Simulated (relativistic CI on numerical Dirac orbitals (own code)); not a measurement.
Line list: Electric-dipole lines, Fm⁴²⁺

Computed by Dirac-Coulomb-Breit CI, KLI orbitals optimised for each configuration, QED by a radiative potential, unscaled Slater integrals (own radial code, finite nucleus).

Configuration list (outside the closed core [Ar] 3d10): 4s2 4p6 4d10 4f12, 4s2 4p6 4d9 4f13, 4s2 4p6 4d10 4f11 5s, 4s2 4p6 4d8 4f14, 4s2 4p6 4d10 4f10 5s2, 4s2 4p6 4d10 4f11 5p, 4s2 4p5 4d10 4f13, 4s2 4p6 4d10 4f10 5s 5p, 4s2 4p6 4d9 4f12 5s, 4s2 4p4 4d10 4f14, 4s 4p6 4d10 4f13, 4s2 4p6 4d8 4f13 5s, 4s2 4p6 4d10 4f11 5f, 4s2 4p6 4d10 4f11 6p, 4p6 4d10 4f14, 4s 4p6 4d9 4f14. Levels of other configurations are missing.

```
λ vac (Å)                            Lower                            Upper   A (s⁻¹)        gf  Branching (%)
   25.721      4s2 4p6 4d10 4f12 3H_4 [11]     4s2 4p6 4d9 4f13 3G°_3 [196]  6.66e+12  4.62e+00           92.4
   26.015       4s2 4p6 4d10 4f12 1I_6 [9]     4s2 4p6 4d9 4f13 1H°_5 [194]  6.51e+12  7.26e+00           91.2
   26.080       4s2 4p6 4d10 4f12 1G_4 [6]     4s2 4p6 4d9 4f13 3D°_3 [191]  2.73e+12  1.95e+00           51.6
   26.175       4s2 4p6 4d10 4f12 3H_5 [4]     4s2 4p6 4d9 4f13 3G°_4 [190]  3.89e+12  3.60e+00           70.5
   26.703      4s2 4p6 4d10 4f12 1D_2 [12]     4s2 4p6 4d9 4f13 3F°_2 [195]  3.72e+12  1.99e+00           98.7
   28.865       4s2 4p6 4d10 4f12 3H_6 [1]     4s2 4p6 4d9 4f13 3G°_5 [149]  4.88e+12  6.70e+00           95.6
   28.919       4s2 4p6 4d10 4f12 3F_4 [2]     4s2 4p6 4d9 4f13 3D°_3 [150]  3.34e+12  2.93e+00           82.2
   29.109       4s2 4p6 4d10 4f12 3H_5 [4]     4s2 4p6 4d9 4f13 3H°_5 [178]  8.14e+11  1.14e+00           30.5
   29.274       4s2 4p6 4d10 4f12 3F_3 [7]     4s2 4p6 4d9 4f13 3D°_2 [179]  2.21e+12  1.42e+00           64.0
   29.431       4s2 4p6 4d10 4f12 1G_4 [6]     4s2 4p6 4d9 4f13 3F°_3 [175]  2.00e+12  1.82e+00           54.4
   29.495       4s2 4p6 4d10 4f12 3H_5 [4]     4s2 4p6 4d9 4f13 3G°_4 [172]  2.01e+12  2.36e+00           64.1
   29.841       4s2 4p6 4d10 4f12 1I_6 [9]     4s2 4p6 4d9 4f13 3H°_5 [178]  1.37e+12  2.02e+00           51.5
   29.938       4s2 4p6 4d10 4f12 1D_2 [3]     4s2 4p6 4d9 4f13 1D°_2 [141]  2.79e+12  1.88e+00           97.4
   30.097       4s2 4p6 4d10 4f12 3F_4 [2]     4s2 4p6 4d9 4f13 3F°_4 [124]  2.03e+12  2.49e+00           96.1
   30.142       4s2 4p6 4d10 4f12 3H_6 [1]     4s2 4p6 4d9 4f13 3H°_6 [120]  8.77e+11  1.55e+00           93.1
   54.357  4s2 4p6 4d10 4f11 5s 5I°_8 [14]  4s2 4p6 4d10 4f11 5p 5I_8 [199]  6.46e+11  4.87e+00           62.1
   54.791  4s2 4p6 4d10 4f11 5s 5I°_8 [14]  4s2 4p6 4d10 4f11 5p 5K_9 [197]  1.07e+12  9.14e+00          100.0
   54.926  4s2 4p6 4d10 4f11 5s 3I°_7 [15]  4s2 4p6 4d10 4f11 5p 3I_7 [200]  6.59e+11  4.47e+00           67.2
   54.957  4s2 4p6 4d10 4f11 5s 3I°_7 [15]  4s2 4p6 4d10 4f11 5p 5I_8 [199]  3.92e+11  3.02e+00           37.7
   54.998  4s2 4p6 4d10 4f11 5s 3I°_7 [15]  4s2 4p6 4d10 4f11 5p 3H_6 [198]  9.08e+11  5.35e+00           97.1
```

Terms are leading LS components. Brackets give the number of a level in order of energy, since labels repeat. The list gives strong lines, with weight on those to low levels, without lines whose two gauges differ by over a factor of 2.5, among the lowest 200 of 2843 levels, so that lines to higher ones, which can be the strongest, are missing. Levels whose partners in the same complex of configurations lie outside the list can be far off, and so can their lines. Rates are taken at the computed energies, electric ones in the length gauge.

At this charge energies of transitions that change n are usually good to better than 1 %, and those within a shell (Δn = 0) to a few per cent.

LS names give the leading component of a level, which can be under half, so a name can repeat, a term be missing and a line seem to break the LS rules.

Time and hardware: the run behind this took 3.4 s of wall time on one thread (processor not recorded).
